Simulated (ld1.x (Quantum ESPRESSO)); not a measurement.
Building the TM potential for Cs (Z = 55) (PBE, scalar-relativistic).

Cs, norm-conserving Troullier–Martins (Kleinman–Bylander form), made with ld1.x (Quantum ESPRESSO) 7.5 (PBE, scalar-relativistic). Core [Xe], reference 5d0 6s0 6p1. Waves: 6s (bound, empty): rc 4.15 bohr; 6p (bound): rc 3.85 bohr; 5d (bound, empty): rc 0.90 bohr. Local part: the d channel. Core correction: a·sin(br)/r model core inside 0.82 bohr.

All-electron outer shells of the reference configuration (PBE, scalar-relativistic, ld1.x):

```
shell  level (eV)  outermost node (bohr)  outermost maximum (bohr)
   5s      -27.99                   0.82                      1.54
   5p      -14.75                   0.89                      1.79
   6s       -2.70                   2.10                      4.56
   6p       -1.30                   2.58                      6.81
   5d       -1.11                   1.05                      3.06
```

**Question.** Does the generator finish with these settings?

**Answer.** Yes, a potential is produced.

**Question.** Estimate the cutoffs (Ry, on a coarse ladder) from which the occupation-weighted sum of valence levels, in a spherical-Bessel basis at the reference potential, stays within 10 and 1 mRy of its value at 400 Ry.

**Answer.** 8 Ry and 10 Ry. The cutoffs count occupied waves only; the empty 5d level needs 70 Ry at the loose tolerance.

**Question.** What does a ghost test show?

**Answer.** Ghost states, extra bound levels that the all-electron valence spectrum of the same l lacks: s at -533.7 eV, p at -158.2 eV, s at -123.1 eV, d at -76.5 eV, p at -15.8 eV. A true bound ghost makes a file unfit for plane-wave use. The logarithmic derivative shows an extra or strongly shifted pseudo pole above the reference energy (s near 1.19 Ry).

Its largest configuration-test error is -5.8 meV (5d0 6s1 6p0). 2 of 4 tests not solved or not reliable. Not counted: 5d1 6s0 6p0 (solver errors, printed error -1.6 eV); 5d0.5 6s0.5 6p0 (solver errors, printed error -396 meV).

Time and hardware: the run behind this took 1.2 s on one thread (processor not recorded).
